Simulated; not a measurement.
Reaction (formal exchange of groups at the Al–N bond): `CC[NH][AlH2]` + `BNC` → `CN[BH][AlH2]` + `CCN`

Computed with an electronic-structure code on PBE0-D4/def2-TZVP structures; ΔE is electronic, products minus reactants. CCSD(T)/CBS adds triple-zeta CCSD(T) − MP2 to the extrapolated MP2 energy (def2 sets, frozen cores). DFT in def2-TZVPP. HSE06 is defined as in plane-wave codes. One conformer a species, not always the lowest.

CCSD(T)/CBS gives +1.39 eV.

Problem. Another level gave +1.40 eV. Which?
A. HSE06-D4/def2-TZVPP
B. MP2/def2-TZVPP
C. revPBE/def2-TZVPP
D. r2SCANh-D4/def2-TZVPP

Solution. D. r2SCANh-D4 1.40, MP2/def2-TZVPP 1.49, HSE06-D4 1.29, revPBE 1.23 eV.

Problem. What do rigid-rotor, harmonic-oscillator terms from PBE0-D4/def2-TZVP frequencies (298.15 K, 1 bar) make of the CCSD(T)/CBS value? (An estimate is asked.)

Solution. Computed: ΔZPE = +0.03 eV, ΔH = +1.44 eV, ΔS = 12 J/(mol·K), ΔG = +1.40 eV.

Largest T1 diagnostic among the species: 0.014.

From BLYP to BHLYP (50 % exact exchange), in def2-TZVPP and without D4, ΔE moves by +0.06 eV. Leaving LDA and LC-ωPBE aside and taking each functional with its dispersion term where it has one, the values, not all of them listed here, spread over 0.20 eV, from revPBE-D4 to BHLYP-D4. LDA lies +0.08 eV from PBE without D4.

CCSD(T)/CBS has its own doubt, a few kJ/mol and more with outer-core shells, so smaller differences from it don't rank the levels.

Wall-clock times of runs on species here (9 to 12 atoms): revPBE-D4/def2-TZVPP single point (4 runs), 0.75 to 3.1 s each; BHLYP-D4/def2-TZVPP single point (4 runs), 0.85 to 5.5 s each; r2SCANh-D4/def2-TZVPP single point (4 runs), 1.5 to 8 s each; CCSD(T)/def2-TZVPP single point (4 runs), 10 s to 10 min each. They ran on 2 to 4 threads of Arm Neoverse V1 or Arm Neoverse V2 (where recorded). Some hosts were shared, and the program was a development build.
